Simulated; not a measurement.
K XIV, configuration [He] 2s1.75 2p2 3d0.25 (fractional occupations, a model configuration).

Method: non-relativistic Kohn-Sham, BLYP, spin-polarised, spherical densities, point nucleus; open shells are filled with parallel spins first; computed with a radial shooting solver on a logarithmic mesh with Libxc functionals.

Energy parts (Ry):
| part | energy |
|---|---|
| total | -956.37229 |
| kinetic | 955.99162 |
| electron-nucleus | -2020.16575 |
| Hartree | 146.77806 |
| exchange-correlation | -38.97622 |

Orbitals (lengths in bohr, moments of r in powers of bohr):
orbital  occ.  eigenvalue (Ry)   <1/r>
1s up       1        -300.6403   18.59
1s down     1        -300.0171   18.62
2s up       1        -59.39483   4.190
2s down  0.75        -58.09053   4.145
2p up       2        -55.80853   4.126
2p down     0        -54.33743   4.097
3s up       0        -23.45396   1.707
3s down     0        -23.23728   1.687
3p up       0        -22.32091   1.675
3p down     0        -22.07271   1.656
3d up    0.25        -21.02106   1.626
3d down     0        -20.64240   1.585
4d up       0        -11.48095  0.8889
4f up       0        -11.16083  0.8608

The highest occupied level is 3d up at -286.01 eV. The configuration is held as typed, so some empty levels lie below it. The electron density at the nucleus is 4558 e/bohr^3. Summed over all electrons, <r^2> = 0.6546 bohr^2, which gives a Langevin (diamagnetic) susceptibility term of -0.518 x 10^-6 cm^3/mol.

Cost: the run behind this took 0.09 s of wall time on one thread (processor not recorded).
